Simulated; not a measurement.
`C[Se][GaH][F]` + HCl → `C[Se][GaH][Cl]` + H–F at 500 K and 1 bar (ligand exchange at a Ga–F bond).

Calculated with an electronic-structure code (gas phase, PBE0-D4/def2-TZVP geometries, no zero-point term in ΔE). CCSD(T)/CBS adds triple-zeta CCSD(T) − MP2 to the extrapolated MP2 energy (def2 sets, frozen cores). This one scheme is used for every species. For Ga, Se outer-core shells are correlated without core-valence functions, which leaves a few kJ/mol of doubt a bond. Scalar relativity is left out up to krypton. Each species was taken in one conformer, which may not be the lowest.

```csv
species,CCSD(T)/CBS energy (Eh),H − E (kJ/mol),S (J/(mol·K))
`C[Se][GaH][F]`,-4464.97288,166.2,414.0
HCl,-460.38127,32.5,201.9
`C[Se][GaH][Cl]`,-4824.97287,165.3,430.4
H–F,-100.39570,39.4,188.7
```

H − E and S are ideal-gas, rigid-rotor, harmonic terms from PBE0-D4/def2-TZVP, for one conformer and one mirror image of each species. 1 Eh = 2625.50 kJ/mol, R = 8.31446 J/(mol·K).

Q: By hand: ΔE, ΔH, ΔS and ΔG.

A: ΔE = (-4824.97287) + (-100.39570) − (-4464.97288) − (-460.38127) = -0.01442 Eh = -37.9 kJ/mol. Δ(H − E) = 165.3 + 39.4 − 166.2 − 32.5 = 6.0, so ΔH = -31.9 kJ/mol. ΔS = 430.4 + 188.7 − 414.0 − 201.9 = 3.2 J/(mol·K). ΔG = -31.9 − 500 × (3.2)/1000 = -33.5 kJ/mol.

Q: By hand: the equilibrium constant, and the temperature at which ΔG would vanish if ΔH and ΔS stayed fixed.

A: log₁₀ K = −ΔG/(RT ln 10) = 3.5. ΔH and −TΔS have one sign here, so there is no such temperature.

The number of gas molecules stays the same, so ΔS is small and ΔH decides. A doubt of 5 kJ/mol in ΔE shifts log₁₀ K by 0.5 here. Other conformers and mirror images would add mixing entropy, several J/(mol·K) or more a flexible species. Modes under 60 cm⁻¹, often nearly free rotors, make the harmonic entropy too high. These are equilibria of isolated gas molecules and say nothing of rates. Largest T1 diagnostic: 0.012 (customary marks: 0.02 for closed shells, 0.045 for open ones).

ΔS is within the doubt of such terms, so its sign, and with it that verdict, could turn.

Wall times of runs on species here (2 to 8 atoms): PBE0-D4/def2-TZVP relaxation (4 runs), 0.65 s to 2 min each on 2 to 4 threads, plus one NVIDIA H100 GPU for one of the runs; PBE0-D4/def2-TZVP vibrational analysis (4 runs), 1.2 s to 2.2 min each on 2 to 4 threads, plus one NVIDIA H100 GPU for one of the runs. The processor was AMD EPYC 7R13 (where recorded). Some hosts and some GPUs were shared, so the times are rough. The program was a development build.
